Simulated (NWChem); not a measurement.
System: GaNH4OF2; SMILES of its parts N.[OH][Ga]([F])[F]

The following NWChem deck was run.

```
start job
memory heap 200 mb stack 900 mb global 1100 mb
geometry units angstroms noautoz
  Ga    -0.011561     0.059656    -0.184499
  F      0.408970    -1.490646    -0.958796
  F      1.287031     1.277809    -0.282991
  O     -1.741021     0.590625    -0.107137
  H     -2.056243     0.961493    -0.949929
  N      0.147785    -0.488754     1.808393
  H      0.879972     0.061172     2.277952
  H      0.380083    -1.487931     1.890468
  H     -0.753268    -0.314270     2.275314
end
basis spherical
  * library def2-svp
end
dft
  xc r2scan
  grid fine
  iterations 150
  mulliken
end
task dft gradient
```

NWChem printed, in part:

```
             Northwest Computational Chemistry Package (NWChem) 7.3.0
             --------------------------------------------------------

 C1  symmetry detected

                             Geometry "geometry" -> ""
                             -------------------------

 Output coordinates in angstroms (scale by  1.889725989 to convert to a.u.)

  No.       Tag          Charge          X              Y              Z
 ---- ---------------- ---------- -------------- -------------- --------------
    1 Ga                  31.0000     0.01476357    -0.05836448    -0.18909776
    2 F                    9.0000    -1.46901195    -1.04040446    -0.30668238
    3 F                    9.0000     1.50475652    -1.03265221    -0.08602967
    4 O                    8.0000     0.06689319     1.59174694    -0.93297923
    5 H                    1.0000     0.19913938     1.56328672    -1.89677761
    6 N                    7.0000    -0.14332648     0.58251693     1.77611006
    7 H                    1.0000     0.65105413     0.24034973     2.33367898
    8 H                    1.0000    -1.01673263     0.23944858     2.19862534
    9 H                    1.0000    -0.14469292     1.61212987     1.79197573

 Effective nuclear repulsion energy (a.u.)     423.5678960800

                                 NWChem DFT Module
                                 -----------------

 Summary of "ao basis" -> "ao basis" (spherical)
 ------------------------------------------------------------------------------
       Tag                 Description            Shells   Functions and Types
 ---------------- ------------------------------  ------  ---------------------
 Ga                         def2-svp                12       32   5s4p3d
 F                          def2-svp                 6       14   3s2p1d
 O                          def2-svp                 6       14   3s2p1d
 H                          def2-svp                 3        5   2s1p
 N                          def2-svp                 6       14   3s2p1d

            General Information
            -------------------
          SCF calculation type: DFT
          Wavefunction type:  closed shell.
          No. of atoms     :     9
          No. of electrons :    68
           Alpha electrons :    34
            Beta electrons :    34
          Charge           :     0
          Spin multiplicity:     1
          Use of symmetry is: off; symmetry adaption is: off
          Maximum number of iterations: 150
          AO basis - number of functions:   108
                     number of shells:    48
          Convergence on energy requested:  1.00D-06
          Convergence on density requested:  1.00D-05
          Convergence on gradient requested:  5.00D-04

              XC Information
              --------------
                      r^2SCAN Method XC Functional
               r^2SCAN metaGGA Exchange Functional  1.000
                     r^2SCAN Correlation Potential  1.000

             Grid Information
             ----------------
          Grid used for XC integration:  fine
          Radial quadrature: Mura-Knowles
          Angular quadrature: Lebedev.
          Tag              B.-S. Rad. Rad. Pts. Rad. Cut. Ang. Pts.
          ---              ---------- --------- --------- ---------
          Ga                  1.30      140           9.0       974
          F                   0.50       70          10.0       590
          O                   0.60       70          10.0       590
          H                   0.35       60          12.0       590
          N                   0.65       70          11.0       590
          Grid pruning is: on
          Number of quadrature shells:   660
          Spatial weights used:  Erf1

      Superposition of Atomic Density Guess
      -------------------------------------

 Sum of atomic energies:       -2252.49333528

      Non-variational initial energy
      ------------------------------

 Total energy =   -2253.301320
 1-e energy   =   -3986.061523
 2-e energy   =    1309.192308
 HOMO         =      -0.455808
 LUMO         =      -0.041055

     ---------------------------------------------
      Total Density - Mulliken Population Analysis
     ---------------------------------------------

    Atom       Charge   Shell Charges
 -----------   ------   -------------------------------------------------------
    1 Ga  31    29.39   2.00  2.00  2.00  0.59  0.05  6.00  5.98  0.44  0.19  8.13  1.83  0.20
    2 F    9     9.72   1.99  1.15  0.81  3.55  2.21  0.00
    3 F    9     9.72   1.99  1.15  0.81  3.55  2.21  0.00
    4 O    8     8.90   1.99  1.11  0.67  3.09  2.04  0.00
    5 H    1     0.65   0.53  0.07  0.06
    6 N    7     7.40   1.99  0.99  0.41  2.42  1.57  0.01
    7 H    1     0.74   0.58  0.12  0.04
    8 H    1     0.74   0.58  0.12  0.04
    9 H    1     0.74   0.58  0.12  0.04

   convergence    iter        energy       DeltaE   RMS-Dens  Diis-err
 ---------------- ----- ----------------- --------- --------- ---------
 d= 0,ls=0.0,diis     1  -2256.2525176003 -2.68D+03  2.03D-02  1.45D+00
 d= 0,ls=0.0,diis     2  -2255.9586221113  2.94D-01  1.23D-02  5.01D+00
 d= 0,ls=0.0,diis     3  -2256.4137008713 -4.55D-01  1.16D-03  4.62D-02
 d= 0,ls=0.0,diis     4  -2256.4155560155 -1.86D-03  5.09D-04  1.69D-02
 d= 0,ls=0.0,diis     5  -2256.4164507833 -8.95D-04  1.79D-04  5.90D-04
  Resetting Diis
 d= 0,ls=0.0,diis     6  -2256.4164872224 -3.64D-05  7.14D-05  2.22D-04
 d= 0,ls=0.0,diis     7  -2256.4165073695 -2.01D-05  1.36D-05  9.87D-07
 d= 0,ls=0.0,diis     8  -2256.4165072074  1.62D-07  8.78D-06  2.84D-06

         Total DFT energy =    -2256.416507207364
      One electron energy =    -3990.161295400885
           Coulomb energy =     1423.153061136436
    Exchange-Corr. energy =     -112.976169022929
 Nuclear repulsion energy =      423.567896080014

 Numeric. integr. density =       68.000001348721

                       DFT Final Molecular Orbital Analysis
                       ------------------------------------

 Vector   32  Occ=2.000000D+00  E=-2.947352D-01
              MO Center= -2.4D-02, -9.8D-01, -2.1D-01, r^2= 2.8D+00
   Bfn.  Coefficient  Atom+Function         Bfn.  Coefficient  Atom+Function
  ----- ------------  ---------------      ----- ------------  ---------------
    36      0.361341  2 F  px                50      0.355947  3 F  px
    37     -0.301085  2 F  py                51      0.289993  3 F  py
    39     -0.251042  2 F  px                53     -0.247194  3 F  px
    40      0.221000  2 F  py                54     -0.213433  3 F  py
    18      0.096327  1 Ga d -2              15     -0.084446  1 Ga px

 Vector   33  Occ=2.000000D+00  E=-2.787022D-01
              MO Center=  5.8D-02,  7.5D-01, -6.6D-01, r^2= 3.0D+00
   Bfn.  Coefficient  Atom+Function         Bfn.  Coefficient  Atom+Function
  ----- ------------  ---------------      ----- ------------  ---------------
    65      0.482746  4 O  py                68      0.347903  4 O  py
    51     -0.207695  3 F  py                37     -0.199541  2 F  py
    52      0.175305  3 F  pz                38      0.172245  2 F  pz
    54      0.140902  3 F  py                40      0.134860  2 F  py
     4     -0.128633  1 Ga s                 55     -0.124997  3 F  pz

 Vector   34  Occ=2.000000D+00  E=-2.496457D-01
              MO Center=  6.3D-02,  1.4D+00, -8.9D-01, r^2= 1.2D+00
   Bfn.  Coefficient  Atom+Function         Bfn.  Coefficient  Atom+Function
  ----- ------------  ---------------      ----- ------------  ---------------
    64      0.597194  4 O  px                67      0.454511  4 O  px
    37     -0.110573  2 F  py                51      0.110039  3 F  py
    15      0.096122  1 Ga px                18     -0.093371  1 Ga d -2
    40      0.081752  2 F  py                54     -0.081915  3 F  py
    66      0.080363  4 O  pz                69      0.061053  4 O  pz

 Vector   35  Occ=0.000000D+00  E=-1.924489D-02
              MO Center= -9.3D-03,  2.3D-01,  1.9D-01, r^2= 5.4D+00
   Bfn.  Coefficient  Atom+Function         Bfn.  Coefficient  Atom+Function
  ----- ------------  ---------------      ----- ------------  ---------------
    82      0.747856  6 N  s                  5     -0.649396  1 Ga s
     4     -0.396135  1 Ga s                 63      0.327973  4 O  s
    95     -0.324907  7 H  s                100     -0.323868  8 H  s
   105     -0.317589  9 H  s                  3      0.269049  1 Ga s
    81      0.249910  6 N  s                 65     -0.189095  4 O  py

[...]

                         DFT ENERGY GRADIENTS

    atom               coordinates                        gradient
                 x          y          z           x          y          z
   1 Ga      0.027899  -0.110293  -0.357343    0.000206   0.000579  -0.001324
   2 F      -2.776030  -1.966079  -0.579546   -0.007851  -0.005056  -0.000598
   3 F       2.843577  -1.951430  -0.162573    0.007866  -0.005044   0.000559
   4 O       0.126410   3.007966  -1.763075   -0.001034   0.008930   0.005011
   5 H       0.376319   2.954184  -3.584390    0.001155  -0.001065  -0.007847
   6 N      -0.270848   1.100797   3.356361    0.000038  -0.000018  -0.000682
   7 H       1.230314   0.454195   4.410014    0.004757  -0.002165   0.002884
   8 H      -1.921346   0.452492   4.154799   -0.005157  -0.002162   0.002092
   9 H      -0.273430   3.046484   3.386343    0.000020   0.005999  -0.000094
```

Level: r2SCAN/def2-SVP. Geometry: optimised at PBE-D3(BJ)/def2-SVP.
